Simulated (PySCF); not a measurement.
**Finite-field polarisability of Br²⁺ (bromine, charge +2)**

[Ar] 3d10 4s2 4p3, high-spin 4S determinant. Calculation: PySCF 2.14, in aug-cc-pVTZ-DK (7s6p4d2f, 59 functions); the spin-free X2C one-electron Hamiltonian (Gaussian nucleus). Frozen: [Ar] 3d10. Energy changes in a uniform field (μhartree):

| axis | F (au) | HF | MP2 | CCSD | CCSD(T) |
| --- | --- | --- | --- | --- | --- |
| x | 0.0049 | -100.596 | -98.911 | -98.839 | -98.800 |
| x | 0.0098 | -402.428 | -395.689 | -395.403 | -395.245 |

(1) Derive α along x at CCSD(T) from the two fields.

(2) And the mean polarisability at each level?

## Answers

(1) With ΔE = −αF²/2 − γF⁴/24, α = −(16 ΔE(F) − ΔE(2F))/(6F²) = 8.230 bohr³.

(2) HF 8.379, MP2 8.239, CCSD 8.233, CCSD(T) 8.230 bohr³.
